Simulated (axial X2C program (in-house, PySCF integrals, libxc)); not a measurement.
## Ω levels of OPaO from open-shell CI on f(δφ)1 f(π)0

Calculated with an in-house all-electron X2C program for linear molecules (integrals from PySCF): two-component X2C with atomic mean-field Coulomb and Gaunt terms, basis O dyall-v3z, Pa dyall-v3z (cores contracted in-house). Orbitals come from Hartree–Fock averaged over the configuration Pa f(δφ)1 f(π)0; CI then distributes these electrons over the f(δφ), f(π) shells of Pa.

O–Pa–O held linear, both bonds 1.860 Å (near the minimum of the configuration average).

Active spinors (ω > 0):

| shell | ω | ε (eV) | character |
| --- | --- | --- | --- |
| f(δφ) | 5/2 | 6.56 | 100% Pa f |
| f(δφ) | 3/2 | 6.60 | 100% Pa f |
| f(δφ) | 5/2 | 6.96 | 100% Pa f |
| f(δφ) | 7/2 | 6.97 | 100% Pa f |
| f(π) | 1/2 | 7.23 | 86% Pa f, 10% Pa p |
| f(π) | 3/2 | 7.26 | 90% Pa f, 7% Pa p |

Lowest levels of this model:

| Ω | energy (cm⁻¹) | g∥ | configuration |
| --- | --- | --- | --- |
| 5/2 | 0 | 4.15 | 100% f(δφ)1 |
| 3/2 | 2396 | 2.04 | 100% f(δφ)1 |
| 7/2 | 4306 | 8.00 | 100% f(δφ)1 |
| 5/2 | 5897 | 5.85 | 100% f(δφ)1 |

g∥ is the magnitude of 2⟨Lz + ge Sz⟩ for the +Ω component.

Problem. From Ω and g∥ of the lowest level, whose 2⟨Lz + ge Sz⟩ is positive, find ⟨Sz⟩ and ⟨Lz⟩ (ge = 2.0023).

Solution. Ω = ⟨Lz⟩ + ⟨Sz⟩ = 5/2 and ⟨Lz⟩ + ge⟨Sz⟩ = 2.075, so ⟨Sz⟩ = -0.42 and ⟨Lz⟩ = 2.92.

Occupations of the active spinors in the lowest level by ω, shell by shell in order of energy: -7/2: 0.00; -5/2: 0.00 0.00; -3/2: 0.00 0.00; -1/2: 0.00; 1/2: 0.00; 3/2: 0.00 0.00; 5/2: 0.98 0.02; 7/2: 0.00. The leading determinant has weight 0.98 among 2.

This point took 4.9 s on 1 thread of Arm Neoverse V2, on a shared host.

There is no dynamic correlation: spin–orbit spacings and, for f shells, spacings inside one term are the most reliable numbers, splittings between terms come out too wide, and energies between configurations are not reliable, so the lowest level need not be the ground state of the molecule. At most 6 roots were kept for each Ω > 0 (twice that for Ω = 0) within 3.5 eV of the lowest, so higher up levels can be missing between those listed; levels with Ω > 0 are doubly degenerate and listed once, Ω = 0 levels singly. States that fill the shells left empty in the average are placed too high. The molecule was held linear; bending was not examined.
